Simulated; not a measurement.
Pa, 91 electrons, occupied as [Rn] 5f4 6d1 (not the ground configuration). Calculated with a radial shooting solver on a logarithmic mesh with Libxc functionals: Dirac Kohn-Sham, PBE, spin-unpolarised, spherical densities, point nucleus; open shells are shared between the two j in proportion to 2j + 1.

Spin-orbit splittings of the eigenvalues, e(l+1/2) - e(l-1/2), with zeta = 2 splitting/(2l+1) and mean radii in bohr:

| shell | occ. | splitting (eV) | zeta (eV) | <r> j=l-1/2 | <r> j=l+1/2 |
|---|---|---|---|---|---|
| 2p | 6 | 3628 | 2418 | 0.04660 | 0.05670 |
| 3p | 6 | 833.4 | 555.6 | 0.1406 | 0.1588 |
| 3d | 10 | 170.0 | 67.99 | 0.1370 | 0.1424 |
| 4p | 6 | ? | ? | 0.3242 | 0.3605 |
| 4d | 10 | 39.82 | 15.93 | 0.3579 | 0.3688 |
| 4f | 14 | 10.26 | 2.932 | 0.3597 | 0.3652 |
| 5p | 6 | 50.16 | 33.44 | 0.7121 | 0.7917 |
| 5d | 10 | 7.360 | 2.944 | 0.8939 | 0.9229 |
| 5f | 4 | 0.5317 | 0.1519 | 1.992 | 5.669 |
| 6p | 6 | 7.647 | 5.098 | 1.732 | 1.989 |
| 6d | 1 | 0.3605 | 0.1442 | 3.525 | 3.777 |

Estimate the 4p splitting.

Answer. 216.0 eV (zeta = 144.0 eV).

Timing: the calculation behind this took 4.5 s of wall time on one thread of Intel Xeon Platinum 8259CL. The host was shared with other jobs, which can slow a run.
